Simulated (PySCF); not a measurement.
Isomers of CH9ClSi3 and their computed core-level spectra.

Level of theory: delta-SCF UKS SCAN, pcX-2 on the ionised atom, pcseg-1 elsewhere, spin-free X2C (PySCF). Geometries: PBE0-D3(BJ)/def2-SVP; isolated species, one conformer each.

Line lists (1s up to Mg, 2p3/2 beyond; areas count atoms within a level, one atom standing for each set equivalent by bonding):
1. C 1s: 291.76 eV; Si 2p3/2: 106.33 (area 1), 106.50 (area 2) eV; Cl 2p3/2: 205.81 eV
2. C 1s: 290.51 eV; Si 2p3/2: 106.45 (area 1), 106.63 (area 1), 107.02 (area 1) eV; Cl 2p3/2: 205.52 eV
3. C 1s: 290.31 eV; Si 2p3/2: 106.27 (area 1), 106.35 (area 1), 107.43 (area 1) eV; Cl 2p3/2: 205.74 eV
4. C 1s: 291.08 eV; Si 2p3/2: 106.99 eV; Cl 2p3/2: 205.82 eV
5. C 1s: 291.82 eV; Si 2p3/2: 106.25 (area 1), 106.53 (area 1), 106.55 (area 1) eV; Cl 2p3/2: 205.94 eV

Structures:
A. `[SiH3][SiH]([SiH3])CCl`
B. `[SiH3]C([SiH3])([SiH3])Cl`
C. `C[SiH2][SiH2][SiH2]Cl`
D. `C[SiH2][Si@H]([SiH3])Cl`
E. `[SiH3][SiH2][SiH2]CCl`

Match each list to its structure.

- 1 = A: no other candidate has these counts of sites. C 1s: 291.76 sp3 C–Cl carbon; Si 2p3/2: 106.33 SiH silicon, 106.50 SiH3 silicon (×2); Cl 2p3/2: 205.81 alkyl chlorine.
- 2 = D: another candidate has the same counts of sites, so positions decide. C 1s: 290.51 Si-methyl carbon; Si 2p3/2: 106.45 SiH2 silicon, 106.63 SiH3 silicon, 107.02 chlorine-bound silicon; Cl 2p3/2: 205.52 silicon-bound chlorine.
- 3 = C: another candidate has the same counts of sites, so positions decide. C 1s: 290.31 Si-methyl carbon; Si 2p3/2: 106.27 SiH2 silicon, 106.35 SiH2 silicon, 107.43 chlorine-bound silicon; Cl 2p3/2: 205.74 silicon-bound chlorine.
- 4 = B: no other candidate has these counts of sites. C 1s: 291.08 sp3 C–Cl carbon; Si 2p3/2: 106.99 SiH3 silicon (×3); Cl 2p3/2: 205.82 alkyl chlorine.
- 5 = E: another candidate has the same counts of sites, so positions decide. C 1s: 291.82 sp3 C–Cl carbon; Si 2p3/2: 106.25 SiH2 silicon, 106.53 SiH3 silicon, 106.55 SiH2 silicon; Cl 2p3/2: 205.94 alkyl chlorine.

2p3/2 and 2p1/2 are the ΔSCF energy of one spin-free 2p hole plus the eigenvalues of a spin–orbit and ligand-field matrix of the shell.

Timing: 5 timed runs behind this (inputs of 14 atoms) took 33 s to 1.8 min of wall time each (median 61 s), on one thread of various Arm Neoverse processors. The hosts were shared with other jobs.
